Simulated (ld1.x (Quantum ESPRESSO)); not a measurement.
# Cutoff test, antimony (Sb), PAW

```
Element                 : Sb
Generator               : ld1.x (Quantum ESPRESSO) 7.5
Type                    : PAW
Functional              : LDA (PZ)
Relativity              : scalar-relativistic
Frozen core             : [Kr] 4d10
Valence charge          : 5
Reference configuration : 5s2 5p3
Partial waves           : 5s (bound): rcut 1.65, rcutus 2.15 bohr; 5s channel at -0.05 Ry: rcut 1.65, rcutus 2.15 bohr; 5p (bound): rcut 2.65, rcutus 2.85 bohr; 5p channel at 2.45 Ry: rcut 2.65, rcutus 2.85 bohr
Local potential         : all-electron potential smoothed inside 1.75 bohr (lloc = -1)
Core correction         : Bessel-smoothed model core, default radius (core density twice the valence density)
Augmentation charge     : PSQ, inside the norm-conserving radii
```

The pseudo-atom Hamiltonian at the reference potential is diagonalised in spherical Bessel functions j_l(qr) that vanish at 20 bohr, with q² up to the cutoff. All-electron valence levels (Ry): 5s -0.9620, 5p -0.3674.

Task: How do the lowest levels (Ry) of each channel move with the cutoff, and are there ghosts?

Result:

```tsv
cutoff (Ry)	s #1	p #1	d #1	f #1	Σ f·Δε (mRy)
8	-0.9617	-0.3669	-0.0219	0.1109	2.1
10	-0.9618	-0.3673	-0.0559	0.1109	0.6
12	-0.9618	-0.3674	-0.0892	0.1109	0.5
15	-0.9619	-0.3674	-0.1177	0.1109	0.4
400	-0.9620	-0.3674	-0.1768	0.1109	0.0
```

Result: ghost state, extra bound levels that the all-electron valence spectrum of the same l lacks: d at -2.41 eV (a true bound ghost makes a file unfit for plane-wave use); 10 mRy is reached at 6 Ry and 1 mRy at 10 Ry.

Test run stopped at test 4 of 9 (negative rho).

Timing: the run behind this took 2.9 s of wall time on one thread (processor not recorded).
